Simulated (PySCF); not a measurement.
**`C#C[Si@@H](N)P[SiH3]`, C2H8NPSi2**

Geometry:
```
atom   x (Å)   y (Å)   z (Å)
  C1  -1.674   2.128  -0.383
  C2  -1.421   1.120   0.221
 Si3  -0.939  -0.391   1.185
  N4  -1.308  -1.728   0.165
  P5   1.258  -0.570   1.604
 Si6   2.179   0.059  -0.324
  H7  -1.912   3.002  -0.919
  H8  -1.627  -0.315   2.488
  H9  -2.256  -1.862  -0.148
 H10  -0.866  -2.615   0.343
 H11   1.348   0.665   2.211
 H12   1.527   1.211  -0.948
 H13   2.117  -1.099  -1.215
 H14   3.572   0.394  -0.021
```

Computed with TDDFT PBE0/aug-cc-pVDZ circular dichroism and optical rotation, one conformer, gas phase in PySCF. Geometry: GFN2-xTB.

The molecule is flexible and this is one conformer; a measurement averages over conformers.

Assign R or S to each stereocentre.

Si3 S.

List the lowest 8 singlet excitations with oscillator and rotatory strengths.

Rotatory strengths R in 10⁻⁴⁰ esu² cm², velocity form and length form (origin at the centre of mass); f in length form.
```csv
state,E (eV),λ (nm),f,R (velocity),R (length),main
1,5.48,226,0.041,-72.6,-72.8,HOMO→LUMO 0.89
2,5.83,213,0.089,+85.8,+86.1,"HOMO→LUMO+1 0.68, HOMO−1→LUMO 0.17"
3,5.85,212,0.013,-18.6,-18.4,"HOMO−1→LUMO 0.65, HOMO−2→LUMO 0.14"
4,5.94,209,0.021,-22.0,-22.1,"HOMO−2→LUMO 0.47, HOMO→LUMO+1 0.13"
5,6.06,204,0.026,+22.2,+21.9,HOMO→LUMO+2 0.66
6,6.26,198,0.037,-30.5,-30.4,"HOMO→LUMO+3 0.59, HOMO−3→LUMO+1 0.10"
7,6.32,196,0.006,-14.5,-15.0,"HOMO−3→LUMO 0.30, HOMO−1→LUMO+1 0.19"
8,6.39,194,0.031,+53.7,+53.2,HOMO−1→LUMO+1 0.66
```

Among the states computed, the strongest CD band (largest |R|) is state 2. The largest dissymmetry factor in size, g = 4R/(D+G), with D and G the electric and magnetic dipole strengths, is -0.023 for state 7 (velocity form, f = 0.006), among bands with |R| over 0.5. The mirror image has the same energies and oscillator strengths and all R with the opposite sign.

Timing: the PySCF run behind this (14 atoms in its input) needed 1.7 min on one thread of Arm Neoverse V1, with a peak memory of 0.87 GiB. The host was shared with other jobs, which can slow a run.
